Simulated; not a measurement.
Bh3+, 104 electrons, occupied as [Hg] 5f14 6p5 6d4 6f1 (not the ground configuration).

Calculated with a radial shooting solver on a logarithmic mesh with Libxc functionals: Dirac Kohn-Sham, AM05, spin-unpolarised, spherical densities, finite nucleus; open shells fill j = l - 1/2 first; Fermi nuclear charge, rms radius 5.97 fm (estimated from 0.836 A^(1/3) + 0.57 fm).

Energy parts (eV):
total: -1136618.06
kinetic: 1545892.39
electron-nucleus: -3073938.34
Hartree: 408312.23
exchange-correlation: -16884.33

Orbitals (lengths in bohr, moments of r in powers of bohr; <r^-3> diverges for s and p1/2; r(max) is where P^2 peaks):
| orbital | occ. | eigenvalue (eV) | r(max) | <r^4> | <r^-3> | <r^2> | small-component weight |
|---|---|---|---|---|---|---|---|
| 1s1/2 | 2 | -169171.6 | 0.005950 | 8.353e-08 | - | 0.0001654 | 1.83e-01 |
| 2s1/2 | 2 | -33649.03 | 0.03782 | 0.00001035 | - | 0.002369 | 4.47e-02 |
| 2p1/2 | 2 | -32714.33 | 0.02539 | 5.536e-06 | - | 0.001556 | 4.51e-02 |
| 2p3/2 | 4 | -24333.80 | 0.03653 | 0.00001446 | 62050 | 0.002705 | 3.52e-02 |
| 3s1/2 | 2 | -8917.057 | 0.1081 | 0.0003700 | - | 0.01553 | 1.56e-02 |
| 3p1/2 | 2 | -8466.823 | 0.09879 | 0.0003019 | - | 0.01365 | 1.57e-02 |
| 3p3/2 | 4 | -6462.145 | 0.1205 | 0.0006038 | 16480 | 0.01963 | 1.27e-02 |
| 3d3/2 | 4 | -5754.034 | 0.09141 | 0.0003670 | 2979 | 0.01444 | 1.26e-02 |
| 3d5/2 | 6 | -5391.847 | 0.09686 | 0.0004403 | 2063 | 0.01597 | 1.20e-02 |
| 4s1/2 | 2 | -2498.245 | 0.2394 | 0.007038 | - | 0.07013 | 6.00e-03 |
| 4p1/2 | 2 | -2281.895 | 0.2338 | 0.006853 | - | 0.06841 | 5.92e-03 |
| 4p3/2 | 4 | -1721.288 | 0.2741 | 0.01253 | 4719 | 0.09306 | 4.78e-03 |
| 4d3/2 | 4 | -1382.087 | 0.2602 | 0.01209 | 827.1 | 0.08912 | 4.56e-03 |
| 4d5/2 | 6 | -1287.254 | 0.2708 | 0.01406 | 553.2 | 0.09632 | 4.31e-03 |
| 4f5/2 | 6 | -840.4466 | 0.2229 | 0.01204 | 148.0 | 0.08410 | 3.97e-03 |
| 4f7/2 | 8 | -813.1010 | 0.2274 | 0.01292 | 135.2 | 0.08731 | 3.86e-03 |
| 5s1/2 | 2 | -639.3774 | 0.4802 | 0.1066 | - | 0.2767 | 2.21e-03 |
| 5p1/2 | 2 | -545.4154 | 0.4864 | 0.1187 | - | 0.2898 | 2.10e-03 |
| 5p3/2 | 4 | -390.5905 | 0.5641 | 0.2192 | 1294 | 0.3936 | 1.64e-03 |
| 5d3/2 | 4 | -253.3738 | 0.5882 | 0.3085 | 200.4 | 0.4565 | 1.41e-03 |
| 5d5/2 | 6 | -230.9474 | 0.6113 | 0.3647 | 131.0 | 0.4959 | 1.31e-03 |
| 5f5/2 | 6 | -73.5596 | 0.6804 | 1.087 | 23.29 | 0.7841 | 8.63e-04 |
| 5f7/2 | 8 | -69.4309 | 0.6945 | 1.215 | 20.77 | 0.8261 | 8.25e-04 |
| 6s1/2 | 2 | -132.1909 | 0.9768 | 2.137 | - | 1.230 | 5.95e-04 |
| 6p1/2 | 2 | -100.8750 | 1.037 | 3.012 | - | 1.444 | 5.07e-04 |
| 6p3/2 | 3 | -72.1814 | 1.237 | 6.376 | 225.7 | 2.096 | 3.51e-04 |
| 6d3/2 | 4 | -36.9039 | 1.520 | 19.87 | 22.06 | 3.572 | 2.02e-04 |
| 6d5/2 | 0 | -34.4956 | 1.599 | 24.30 | 13.94 | 3.952 | 1.82e-04 |
| 6f5/2 | 1 | -12.1973 | 3.332 | 457.2 | 0.5651 | 17.08 | 3.70e-05 |
| 6f7/2 | 0 | -12.0991 | 3.388 | 477.4 | 0.5267 | 17.50 | 3.64e-05 |
| 7s1/2 | 0 | -34.3549 | 2.201 | 58.10 | - | 6.415 | 1.21e-04 |
| 7p1/2 | 0 | -26.6733 | 2.490 | 100.8 | - | 8.403 | 9.36e-05 |
| 7p3/2 | 0 | -22.0703 | 2.975 | 190.8 | 38.10 | 11.65 | 7.01e-05 |

The highest occupied level is 6f5/2 at -12.197 eV. The configuration is held as typed, so some empty levels lie below it. The electron density at the nucleus is 2.237e+07 e/bohr^3. Summed over all electrons, <r^2> = 64.92 bohr^2, which gives a Langevin (diamagnetic) susceptibility term of -51.4 x 10^-6 cm^3/mol. The density falls to 0.001 e/bohr^3 at r = 4.41 bohr.

Time and hardware: the run behind this took 0.33 s on one thread (processor not recorded).
